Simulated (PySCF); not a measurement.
**Charge on either side of a bond**

Compound: C2H4BP.
Numbering: `[CH:1]#[C:2][BH:3][PH2:4]` (hydrogens: H5 on C1; H6 on B3; H7, H8 on P4)

Cartesian coordinates in Å at the PBE0-D3(BJ)/def2-SVP level; atoms count from 1:
```
atom  x, y, z in Å
C1     2.1435   -0.4314   -0.1899
C2     1.0224    0.0487   -0.1438
B3    -0.3719    0.6246   -0.0670
P4    -1.8875   -0.4365   -0.3986
H5     3.1344   -0.8476   -0.2316
H6    -0.5362    1.8135    0.0677
H7    -1.5741   -1.6635    0.2430
H8    -2.8229    0.0898    0.5307
```

Atomic charges (e) from the PBE0/pcSseg-1 density (PySCF):

```
atom  Mulliken      IAO  Hirshfeld  ESP-fitted
  C1   -0.2322  -0.1705    -0.0693     -0.3194
  C2   -0.0628  -0.1244    -0.1190     -0.1001
  B3   +0.1416  -0.1048    +0.0887     +0.2147
  P4   -0.1278  +0.1360    +0.0342     -0.2672
  H5   +0.0924  +0.2079    +0.1030     +0.2949
  H6   +0.0548  +0.0401    -0.0464     -0.0450
  H7   +0.0685  +0.0079    +0.0040     +0.1188
  H8   +0.0653  +0.0077    +0.0047     +0.1031
```

Cut each of the bonds C1–C2, C2–B3 and P4–B3 in turn and sum the charges on the side of the atom named first.

In e; the other side holds the opposite charge:

```json
{"bond cut": "C1–C2", "piece": "CH", "atoms": "2", "Mulliken": "-0.140", "IAO": "+0.037", "Hirshfeld": "+0.034", "ESP-fitted": "-0.025"}
{"bond cut": "C2–B3", "piece": "C2H", "atoms": "3", "Mulliken": "-0.203", "IAO": "-0.087", "Hirshfeld": "-0.085", "ESP-fitted": "-0.125"}
{"bond cut": "P4–B3", "piece": "PH2", "atoms": "3", "Mulliken": "+0.006", "IAO": "+0.152", "Hirshfeld": "+0.043", "ESP-fitted": "-0.045"}
```

Extremes among these pieces. Mulliken: lowest C2H at C2, highest PH2 at P4; IAO: lowest C2H at C2, highest PH2 at P4; Hirshfeld: lowest C2H at C2, highest PH2 at P4; ESP-fitted: lowest C2H at C2, highest CH at C1.

Do the schemes agree better on the pieces than on the single atoms at the cuts?

The spread between schemes averages 0.164 e for the pieces and 0.238 e for the atoms named first; it is smaller for the piece at 2 of the 3 cuts. On average they agree better on the pieces. The sign differs between schemes (beyond ±0.03 e) for CH at C1 and PH2 at P4.

One conformer (not necessarily the lowest) at the PBE0-D3(BJ)/def2-SVP geometry, without solvent, vibrations or thermal averaging.

Run time: the PBE0/pcSseg-1 NMR shielding run behind this (8 atoms in its input) took 4.6 s of wall time on one thread (processor not recorded).
